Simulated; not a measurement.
The numbers below are computed, except where a source is named.
Cm III, 94 electrons, occupied as [Rn] 5f8 (the NIST ground configuration). Code: a radial shooting solver on a logarithmic mesh with Libxc functionals. Model: scalar-relativistic Kohn-Sham, revPBE, spin-polarised, spherical densities, finite nucleus; open shells are filled with parallel spins first (spin-orbit coupling, left out, can overturn this in heavy ions); Fermi nuclear charge, rms radius 5.8153 fm.

Radial electron density D(r) = 4 pi r^2 rho(r):

| r (bohr) | D(r) (e/bohr) | spin D(r) |
|---|---|---|
| 0.000524 | 11.94 | -0.0000205 |
| 0.0007045 | 17.69 | -0.0000301 |
| 0.0009396 | 25.59 | -0.0000430 |
| 0.001263 | 36.75 | -0.0000608 |
| 0.001698 | 51.57 | -0.0000835 |
| 0.002283 | 70.20 | -0.000110 |
| 0.003046 | 91.20 | -0.000138 |
| 0.004095 | 113.3 | -0.000162 |
| 0.005505 | 131.6 | -0.000176 |
| 0.007401 | 140.4 | -0.000181 |
| 0.009872 | 137.1 | -0.000205 |
| 0.01327 | 126.5 | -0.000328 |
| 0.01784 | 124.1 | -0.000701 |
| 0.0238 | 144.5 | -0.00148 |
| 0.032 | 179.3 | -0.00281 |
| 0.04302 | 189.5 | -0.00371 |
| 0.05784 | 162.4 | 0.00398 |
| 0.07714 | 154.3 | 0.0566 |
| 0.1037 | 183.0 | 0.263 |
| 0.1394 | 162.9 | 0.744 |
| 0.1875 | 117.1 | 1.32 |
| 0.2501 | 132.9 | 1.27 |
| 0.3362 | 114.2 | 0.320 |
| 0.452 | 57.67 | 0.184 |
| 0.6077 | 45.20 | 2.57 |
| 0.8105 | 35.19 | 5.25 |
| 1.09 | 20.10 | 5.26 |
| 1.465 | 12.13 | 3.16 |
| 1.954 | 5.783 | 1.23 |
| 2.627 | 1.530 | 0.299 |
| 3.532 | 0.2127 | 0.0484 |
| 4.749 | 0.01550 | 0.00487 |

D(r) has 4 maxima, at r = 0.00789, 0.0397, 0.111, 0.273 bohr, and minima at 0.0161, 0.0701, 0.195 bohr, inside which lie 1.82, 10.76, 30.11 electrons.

Cost: the calculation behind this took 0.32 s of wall time on one thread (processor not recorded).
